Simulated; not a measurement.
Ce I, 58 electrons, occupied as [Xe] 4f1.5 5d1 6s1.5 (fractional occupations, a model configuration). Calculated with a radial shooting solver on a logarithmic mesh with Libxc functionals: scalar-relativistic Kohn-Sham, LDA (Slater exchange, Perdew-Wang correlation), spin-unpolarised, spherical densities, point nucleus.

Unscreened Slater integrals over Kohn-Sham orbitals (cm^-1).

integral,value
"F0(4f,4f)",175390
"F2(4f,4f)",79339
"F4(4f,4f)",49047
"F6(4f,4f)",35086
"F0(4f,5d)",81049
"F2(4f,5d)",21078
"F4(4f,5d)",10737
"G1(4f,5d)",13641
"G3(4f,5d)",9612.8
"G5(4f,5d)",7003.3
"F0(4f,6s)",57032
"G3(4f,6s)",2751.3
"F0(4f,5p)",126770
"F2(4f,5p)",48276
"G2(4f,5p)",30035
"G4(4f,5p)",22185
"F0(5d,5d)",61905
"F2(5d,5d)",30338
"F4(5d,5d)",19450
"F0(5d,6s)",49674
"G2(5d,6s)",17076
"F0(5d,5p)",76749
"F2(5d,5p)",33087
"G1(5d,5p)",36389
"G3(5d,5p)",22175
"F0(6s,6s)",44084
"F0(6s,5p)",55280
"G1(6s,5p)",3928.2
"F0(5p,5p)",110330
"F2(5p,5p)",59168

Derived for the open shells (J is the average intra-shell exchange parameter used in DFT+U). 4f: F4/F2 = 0.618, F6/F2 = 0.442, J = (286 F2 + 195 F4 + 250 F6)/6435 = 6376 cm^-1. 5d: Racah B = F2/49 - 5 F4/441 = 398.6 cm^-1, C = 35 F4/441 = 1544 cm^-1, C/B = 3.87, F4/F2 = 0.641, J = (F2 + F4)/14 = 3556 cm^-1.

Run time: the run behind this took 0.14 s (wall time) on one thread (processor not recorded).
